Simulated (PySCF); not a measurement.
Isomers of C3H11NOSi2. Computed with TDDFT B3LYP/def2-SVPD, vertical, gas phase, core orbitals frozen in the response in PySCF. Geometries: GFN2-xTB; one conformer of each isolated species. Triplets are in the Tamm–Dancoff approximation.

A. `C=C(C)[Si@H](N)O[SiH3]`
B. `O[SiH2]N[SiH2]C(C)=C`
C. `CO[SiH2]/C=C\[SiH2]N`
D. `CN[SiH2]C(=O)[SiH2]C`

Lowest singlet levels (six at most, fewer where fewer were computed) with oscillator strengths:

1. 5.85 eV (f 0.006); 6.10 eV (f 0.005); 6.33 eV (f 0.009); 6.62 eV (f 0.002); 6.71 eV (f 0.006); 6.82 eV (f 0.110); T1 4.34 eV
2. 4.98 eV (f 0.003); 5.25 eV (f 0.003); 5.83 eV (f 0.037); 6.09 eV (f 0.017); 6.26 eV (f 0.234); 6.48 eV (f 0.023); T1 4.01 eV
3. 2.22 eV (f 0.001); 4.17 eV (f 0.015); 4.79 eV (f 0.005); 5.13 eV (f 0.017); 5.67 eV (f 0.066); 5.94 eV (f 0.070); T1 1.62 eV
4. 5.89 eV (f 0.002); 6.41 eV (f 0.023); 6.56 eV (f 0.033); 6.63 eV (f 0.011); 6.75 eV (f 0.003); 6.81 eV (f 0.010); T1 4.36 eV

Question: Match each spectrum to its molecule.

Answer: 1 = B, 2 = C, 3 = D, 4 = A.
- A: S1 at 5.89 eV, HOMO→LUMO (96%); Löwdin shares by element: HOMO nitrogen 54%, silicon 14% or more, hydrogen 9% or more, carbon 6% or more (atoms not listed hold the other 17%); LUMO carbon 55% or more, silicon 11% or more, hydrogen 5% or more (atoms not listed hold the other 28%); HOMO -7.22 and LUMO -0.33 eV.
- B: S1 at 5.85 eV, HOMO→LUMO (99%); Löwdin shares by element: HOMO nitrogen 53%, silicon 21%, hydrogen 6% or more (atoms not listed hold the other 20%); LUMO carbon 63% or more, silicon 8% or more, hydrogen 6% or more (atoms not listed hold the other 22%); HOMO -7.17 and LUMO -0.48 eV.
- C: S1 at 4.98 eV, HOMO→LUMO (93%); Löwdin shares by element: HOMO nitrogen 59%, hydrogen 15% or more, silicon 14% or more; LUMO carbon 59% or more, silicon 21% (atoms not listed hold the other 20%); HOMO -7.14 and LUMO -1.32 eV.
- D: S1 at 2.22 eV, HOMO→LUMO (96%); Löwdin shares by element: HOMO oxygen 34%, carbon 19% or more, nitrogen 13%, silicon 10% or more (atoms not listed hold the other 24%); LUMO carbon 39% or more, oxygen 32%, silicon 17%; HOMO -5.72 and LUMO -1.99 eV.
A and B have S1 within 0.04 eV of each other; their strongest listed levels stand at 6.56 eV (f 0.033) and 6.82 eV (f 0.110).

Time and hardware: 4 timed runs behind this (TDDFT B3LYP/def2-SVPD; inputs of 18 atoms) took 52 to 99 s of wall time each, on one thread of Arm Neoverse N1 or Intel Xeon Platinum 8259CL. The hosts were shared with other jobs.
